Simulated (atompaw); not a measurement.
# What one change does to a pseudopotential (radium (Ra), PAW (atompaw))

atompaw 4.2.0.5 input, output lines left out:

```
Ra 88
LDA-PW scalarrelativistic loggrid 2001 logderivrange -3 5 201
7 7 6 4 0 0
7 1 0
6 2 0
0 0 0
c
c
c
c
c
c
v
c
c
c
c
v
v
c
c
c
v
c
2
3.00 2.25 2.70 2.25
y
0.15
n
n
y
0.3
n
custom polynom2 7 10 vanderbiltortho besselshape
3 0 troulliermartins
3.00
3.00
3.00
3.00
3.00
3.00
```

All-electron outer shells of the reference configuration (LDA (PW92), scalar-relativistic, ld1.x):

```csv
shell,level (eV),outermost node (bohr),outermost maximum (bohr)
5d,-69.26,0.46,0.88
6s,-35.19,0.86,1.51
6p,-16.70,0.98,1.84
7s,-3.42,1.99,4.00
6d,-1.43,1.22,3.03
7p,-1.06,2.56,5.74
```

Change: all radii scaled by about 0.80 (s 2.40, p 2.40, d 2.40 bohr); local potential troulliermartins scheme with l = 3 at 0 Ry, radius 2.16 bohr; augmentation besselshape compensation charge, radius 1.80 bohr; PAW radius 2.40 bohr; waves and projectors: custom polynom2 7 10 vanderbiltortho; core correction smooth core density matched at 1.80 bohr.

Cutoffs: the cutoffs (Ry, on a coarse ladder) from which the occupation-weighted sum of valence levels, in a spherical-Bessel basis at the reference potential, stays within 10 and 1 mRy of its value at 400 Ry; they do not see the model core or the augmentation charge, which bear on the density cutoff.

Question: What does the change do?

Answer: The potential gets softer (18 Ry and 40 Ry → 15 Ry and 40 Ry); both files keep a bound ghost (s).

| quantity | base | changed |
| --- | --- | --- |
| cutoff, loose | 18 Ry | 15 Ry |
| cutoff, tight | 40 Ry | 40 Ry |
| loose cutoff by channel (10 mRy a level) | s 6 Ry, p 10 Ry | s 6 Ry, p 12 Ry |
| bound ghosts | s | s |
| lowest overlap eigenvalue by channel | s 0.42, p 0.83, d 0.92 | s 0.66, p 0.90, d 1.00 |

 A true bound ghost makes a file unfit for plane-wave use even where its test errors are small: the radial tests pick states by their node count and pass the ghost by. The cutoffs see the waves, projectors and local potential, not the compensation charge or the core.

Timing: of two timed runs behind this, the shorter took 17 s of wall time and the longer 24 s, on one thread (processor not recorded).
